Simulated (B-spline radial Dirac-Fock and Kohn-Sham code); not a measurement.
Relativistic shifts of the levels of Sg³⁺

System: the Sg³⁺ ion, configuration [Rn] 5f14 6d3 (predicted ground configuration).

Both columns are ΔSCF binding energies of the configuration average from a B-spline atomic structure program: non-relativistic Hartree-Fock with a point nucleus, and Dirac-Fock with a finite nucleus and the Coulomb interaction alone, averaged over the two j levels with weights 2j+1.

| shell | Hartree-Fock (eV) | Dirac-Fock (eV) | shift (eV) | shift (%) |
| --- | --- | --- | --- | --- |
| 1s | 135542.8 | 166000.9 | +30458.10 | +22.47 |
| 2s | 24376.5 | 33041.0 | +8664.55 | +35.54 |
| 2p | 23667.9 | 26703.3 | +3035.35 | +12.82 |
| 3s | 6522.4 | 8805.1 | +2282.64 | +35.00 |
| 3p | 6166.1 | 7053.4 | +887.32 | +14.39 |
| 3d | 5507.0 | 5478.6 | -28.37 | -0.52 |
| 4s | 1830.4 | 2491.9 | +661.50 | +36.14 |
| 4p | 1656.4 | 1908.1 | +251.67 | +15.19 |
| 4d | 1332.2 | 1322.9 | -9.31 | -0.70 |
| 4f | 876.5 | 809.0 | -67.55 | -7.71 |
| 5s | 459.0 | 640.7 | +181.72 | +39.59 |
| 5p | 383.9 | 446.7 | +62.81 | +16.36 |
| 5d | 248.6 | 241.5 | -7.08 | -2.85 |
| 5f | 79.19 | 64.10 | -15.09 | -19.06 |
| 6s | 93.83 | 130.7 | +36.86 | +39.29 |
| 6p | 68.80 | 78.58 | +9.78 | +14.21 |
| 6d | 35.24 | 33.21 | -2.03 | -5.76 |

Relativity binds 1s, 2s, 2p, 3s, 3p, 4s, 4p, 5s, 5p, 6s, 6p more strongly, among those listed most of all 5s in relative terms, and 3d, 4d, 4f, 5d, 5f, 6d more weakly, because the contracted s and p shells screen the nucleus better.

Values without a named source are computed, but for edge energies of neutral atoms, which are taken from tables.
